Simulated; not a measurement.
`B[SiH](S)[SiH2]C` and `B[SiH](F)S` differ in one atom or group.

PBE0-D4/def2-TZVP geometries, multiplicity 1. Each molecule was computed in one conformer, which needn't be the lowest.

```tsv
property	`B[SiH](S)[SiH2]C`
LUMO energy (PBE0/def2-TZVPP) / eV	-2.56
size of the dipole moment (ωB97M-V/def2-TZVPP) / D	1.49
LUMO energy (PBE/def2-TZVPP) / eV	-3.49
HOMO–LUMO gap (B3LYP/def2-TZVPP) / eV	3.92
LUMO energy (B3LYP/def2-TZVPP) / eV	-2.74
LUMO energy (ωB97M-V/def2-TZVPP) / eV	-0.67
```

Q: What does the change do to each property? (An estimate is asked.)

A: The calculation gave: 
| property | `B[SiH](F)S` | shift |
| --- | --- | --- |
| LUMO energy (PBE0/def2-TZVPP) / eV | -0.64 | 1.92 |
| size of the dipole moment (ωB97M-V/def2-TZVPP) / D | 1.03 | -0.46 |
| LUMO energy (PBE/def2-TZVPP) / eV | -1.50 | 1.99 |
| HOMO–LUMO gap (B3LYP/def2-TZVPP) / eV | 6.43 | 2.51 |
| LUMO energy (B3LYP/def2-TZVPP) / eV | -0.87 | 1.87 |
| LUMO energy (ωB97M-V/def2-TZVPP) / eV | 1.12 | 1.79 |

With PBE0 the HOMO falls by 0.62 eV and the LUMO rises by 1.92 eV, so the gap widens by about 2.54 eV. PBE moves the HOMO by -0.60 eV and ωB97M-V by -0.66 eV. Dipoles are sizes alone; their direction can turn.

B3LYP here is the variant with VWN-RPA as its local correlation; programs differ in this.

Positive LUMOs are unbound, so they and the gaps depend on the basis.

Wall-clock times of runs on species here (8 to 14 atoms): PBE0-D4/def2-TZVPP single point (2 runs), 2.7 to 5.5 s each on 2 to 4 threads; B97M-V/def2-TZVPP single point, 8 s on 2 threads; PBE0-D4/def2-TZVP relaxation (2 runs), 24 to 64 s each on 2 to 4 threads; PBE0-D4/def2-TZVP vibrational analysis, 91 s on 2 threads. They ran on AMD EPYC 7B13 or Arm Neoverse V1. The hosts were shared, and the program was a development build.
